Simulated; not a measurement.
Results of a calculation; reference values are marked as such.
All-electron atom: Rb V in [Ar] 3d10 4p3 4f2 (not the ground configuration).

Code: a radial shooting solver on a logarithmic mesh with Libxc functionals. Model: scalar-relativistic Kohn-Sham, BP86, spin-polarised, spherical densities, point nucleus; open shells are filled with parallel spins first (spin-orbit coupling, left out, can overturn this in heavy ions).

Energy parts (hartree):
| part | energy |
|---|---|
| total | -2972.77300 |
| kinetic | 3044.83676 |
| electron-nucleus | -7083.95324 |
| Hartree | 1165.65456 |
| exchange-correlation | -99.31108 |

Orbitals (lengths in bohr, moments of r in powers of bohr; <r^-3> diverges for s and p1/2; r(90%) holds 90 % of the orbital's charge):
| orbital | occ. | eigenvalue (hartree) | <1/r> | <r^-3> | <r^4> | r(90%) |
|---|---|---|---|---|---|---|
| 1s up | 1 | -555.3185 | 37.88 | - | 0.00001234 | 0.0721 |
| 1s down | 1 | -555.3043 | 37.88 | - | 0.00001233 | 0.0721 |
| 2s up | 1 | -76.43800 | 8.435 | - | 0.002397 | 0.275 |
| 2s down | 1 | -76.43040 | 8.435 | - | 0.002396 | 0.275 |
| 2p up | 3 | -68.06925 | 8.243 | 1646 | 0.001729 | 0.253 |
| 2p down | 3 | -68.05621 | 8.243 | 1645 | 0.001729 | 0.253 |
| 3s up | 1 | -13.50687 | 2.815 | - | 0.1394 | 0.756 |
| 3s down | 1 | -13.48629 | 2.816 | - | 0.1382 | 0.755 |
| 3p up | 3 | -10.81858 | 2.663 | 251.0 | 0.1619 | 0.786 |
| 3p down | 3 | -10.79489 | 2.666 | 251.4 | 0.1596 | 0.784 |
| 3d up | 5 | -6.36995 | 2.406 | 31.34 | 0.2208 | 0.844 |
| 3d down | 5 | -6.34143 | 2.415 | 31.54 | 0.2115 | 0.837 |
| 4p up | 3 | -2.65975 | 0.9204 | 36.76 | 8.349 | 2.10 |
| 4p down | 0 | -2.43970 | 0.9254 | 37.57 | 8.596 | 2.12 |
| 4f up | 2 | -0.84384 | 0.4426 | 0.1615 | 104.2 | 4.00 |

The highest occupied level is 4f up at -22.962 eV. The configuration is held as typed, so some empty levels lie below it. The density falls to 0.001 e/bohr^3 at r = 4.17 bohr. Summed over all electrons, <r^2> = 29.15 bohr^2, which gives a Langevin (diamagnetic) susceptibility term of -23.1 x 10^-6 cm^3/mol.

Time and hardware: the run behind this took 0.16 s of wall time on one thread (processor not recorded).
